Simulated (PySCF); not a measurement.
In(H)2(Cl)(OH2) (ClH4InO), SMILES O.[Cl][InH2] (of its parts, which are bonded in the computed structure), neutral, multiplicity 1.

Geometry: PBE-D3(BJ)/def2-SVP. The def2 effective core potentials stand for the cores of In; spin–orbit coupling is left out.

All values below come from C-PCM-ωB97X/def2-SVP in PySCF.

The values are the electrostatic part of the solvation free energy, E(continuum) − E(gas) at the gas-phase geometry, in a cavity of scaled van der Waals radii (PySCF's table); cavitation and dispersion terms are not included. A continuum can't describe solvent molecules that bind to the metal. In vacuum the orbital gap is 11.25 eV. The dipole moment in vacuum is 3.23 D.

```tsv
solvent	ε	ΔG(elec) (kcal/mol)	dipole (D)	gap (eV)
water	78.36	-9.5	4.04	11.76
1-octanol	9.86	-8.5	3.95	11.71
tetrahydrofuran	7.43	-8.2	3.92	11.70
```
